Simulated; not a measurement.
He I, configuration [He].

All-electron calculation, non-relativistic Kohn-Sham, LB94 model potential, spin-polarised, spherical densities, point nucleus. Program: a radial shooting solver on a logarithmic mesh with Libxc functionals.

Energy parts (eV):
part                energy
kinetic             78.135
electron-nucleus  -183.866
Hartree             55.731
(The LB94 potential has no energy functional, so no total or exchange-correlation energy is given.)

Orbitals (lengths in bohr, moments of r in powers of bohr; <r^-3> diverges for s and p1/2; r(max) is where P^2 peaks; r(90%) holds 90 % of the orbital's charge):
orbital  occ.  eigenvalue (eV)  <r^4>  r(max)  r(90%)   <r^-3>
1s          2         -23.1603  3.997  0.5650    1.70        -
2s          0          -3.1201   1851   4.168    8.15        -
2p          0          -2.3125   3151   4.269    9.33  0.03780

The highest occupied level is 1s at -23.160 eV. Summed over all electrons, <r^2> = 2.393 bohr^2, which gives a Langevin (diamagnetic) susceptibility term of -1.9 x 10^-6 cm^3/mol. The electron density at the nucleus is 3.646 e/bohr^3.

The calculation behind this took 0.34 s of wall time on one thread (processor not recorded).
